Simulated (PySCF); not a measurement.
Computed magnetic data of one metal complex (SC-NEVPT2 in the d shell, PySCF, with spin-orbit coupling):

```csv
T / K,χT / cm³ K mol⁻¹,μeff / μB
2,0.576,2.15
5,0.576,2.15
10,0.577,2.15
20,0.577,2.15
30,0.578,2.15
50,0.580,2.15
75,0.582,2.16
100,0.583,2.16
150,0.587,2.17
200,0.591,2.17
250,0.594,2.18
300,0.598,2.19
```

Powder magnetisation at 2 K: 0.25 μB at 0.5 T, 0.49 μB at 1 T, 0.85 μB at 2 T, 1.06 μB at 3 T, 1.23 μB at 5 T, 1.27 μB at 7 T.

Task: Which of these complexes, all computed at model or optimised geometries, gave the data?
A. [Mo(NCH)4]3+ (d3, tetrahedral)
B. [Ag(NCH)6]2+ (d9, octahedral)
C. Ti(NH2)3 (d1, trigonal planar)
D. [Ti(OH)4]- (d1, tetrahedral)

Result: B. [Ag(NCH)6]2+ (d9, octahedral) has NEVPT2: 2S+1 = 2, 2.19 μB at 300 K, 2.15 μB at 10 K, 1.27 μB at 7 T. The others: [Ti(OH)4]- (d1, tetrahedral) has NEVPT2: 2S+1 = 2, 1.75 μB at 300 K, 1.70 μB at 10 K, 0.96 μB at 7 T; [Mo(NCH)4]3+ (d3, tetrahedral) has NEVPT2: 2S+1 = 2, 1.77 μB at 300 K, 1.67 μB at 10 K, 0.94 μB at 7 T; Ti(NH2)3 (d1, trigonal planar) has NEVPT2: 2S+1 = 2, 1.75 μB at 300 K, 1.70 μB at 10 K, 0.96 μB at 7 T.

The d shell alone is too small an active space for [Mo(NCH)4]3+ (an active orbital has only 0.69 squared overlap with the free ion's shell): its levels, fitted parameters, g values and moments show what this model gives and aren't sound predictions.

On [Ag(NCH)6]2+: The geometry is a model, and the complex may not exist in this form.

Run times: 4 timed runs behind this (inputs of 9 to 19 atoms) took 3.6 to 56 s of wall time each, on one thread of various Arm Neoverse and Intel Xeon processors. The hosts were shared with other jobs, which can slow a run.
